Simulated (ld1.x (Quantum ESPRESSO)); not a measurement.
einsteinium PAW: all-electron and pseudo phase curves

Es (Z = 99), PAW, made with ld1.x (Quantum ESPRESSO) 7.5 (PBE, fully relativistic). Core [Xe] 4f14 5d10, reference 5f11 6s2 6p6 6d0 7s1.5 7p0.5. Waves: 6s (bound): rcut 1.65, rcutus 1.90 bohr; 7s (bound): rcut 1.65, rcutus 1.90 bohr; 6p (bound): rcut 2.15, rcutus 2.45 bohr; 7p (bound): rcut 2.15, rcutus 2.45 bohr; 6d (bound, empty): rcut 3.10, rcutus 3.45 bohr; 6d channel at 0.5 Ry: rcut 3.10, rcutus 3.45 bohr; 5f (bound): rcut 0.90, rcutus 0.95 bohr; 5f channel at 0.4 Ry: rcut 0.90, rcutus 0.95 bohr. Local part: all-electron potential smoothed inside 0.95 bohr (lloc = -1). Core correction: Bessel-smoothed model core inside 0.95 bohr. Augmentation charge: PSQ, radius 0.95 bohr.

Open shells are filled in proportion to 2j + 1 (rel_dist='average').

The phase is arctan(r·u′/u) with u = r·R(r), unwrapped; energies in Ry, scanned from -6 to 5 Ry. A pole is an energy at which the radial function vanishes at the test radius. The pseudo phase is shifted by a multiple of π to meet the all-electron one at the reference energy, and phase errors are pseudo minus all-electron; the curves can meet again beyond the range given. Levels narrower than the energy grid can be missing from the lists of poles.

**Question.** For each channel, where are the poles, and over which energies does the pseudopotential scatter like the atom?

**Answer.**

| channel | radius (bohr) | reference energy (Ry) | poles, all-electron | poles, pseudo | unbroken range about the reference energy with phases within 0.05 rad | phase error 1 Ry above the reference energy (rad) |
| --- | --- | --- | --- | --- | --- | --- |
| s | 3.76 | -0.34 | -4.30, 0.53, 4.94 | -4.30, 0.53, 4.89 | the whole range | -0.000 |
| p1/2 | 3.76 | -0.13 | -2.64, 1.24 | -2.64, 1.37 | below 2.0 | +0.016 |
| p3/2 | 3.76 | -0.08 | -1.61, 1.85 | -1.61, 1.91 | below 3.2 | +0.005 |
| d3/2 | 3.76 | -0.11 | 0.25, 3.43 | -1.30, 0.25, 4.11 | -1.3 to 1.3 | +0.002 |
| d5/2 | 3.76 | -0.08 | 0.35, 3.60 | 0.35, 3.66 | -1.7 to 4.7 | +0.000 |
| f5/2 | 3.76 | -0.46 | -0.45, 2.30 | -0.45, 2.29 | below 3.7 | +0.000 |
| f7/2 | 3.76 | -0.33 | -0.32, 2.34 | -0.32, 2.34 | the whole range | +0.000 |

The ghost test of this file was not conclusive.

Phases in the p1/2 channel:

| E (Ry) | all-electron | pseudo |
| --- | --- | --- |
| -6.00 | 1.458 | 1.458 |
| -5.48 | 1.452 | 1.453 |
| -4.96 | 1.446 | 1.446 |
| -4.44 | 1.438 | 1.438 |
| -3.92 | 1.428 | 1.428 |
| -3.40 | 1.415 | 1.415 |
| -2.88 | 1.392 | 1.392 |
| -2.36 | -1.751 | -1.750 |
| -1.84 | -1.786 | -1.785 |
| -1.32 | -1.838 | -1.837 |
| -0.80 | -1.946 | -1.944 |
| -0.28 | -2.342 | -2.341 |
| 0.24 | -4.107 | -4.098 |
| 0.76 | -4.586 | -4.572 |
| 1.28 | -4.720 | -4.698 |
| 1.80 | -4.806 | -4.768 |
| 2.32 | -4.907 | -4.829 |
| 2.84 | -5.150 | -4.906 |
| 3.36 | -6.651 | -5.056 |
| 3.88 | -7.555 | -5.622 |
| 4.40 | -7.717 | -7.203 |
| 4.92 | -7.786 | -7.594 |

Cost: the calculation behind this took 4.9 s (wall time) on one thread (processor not recorded).
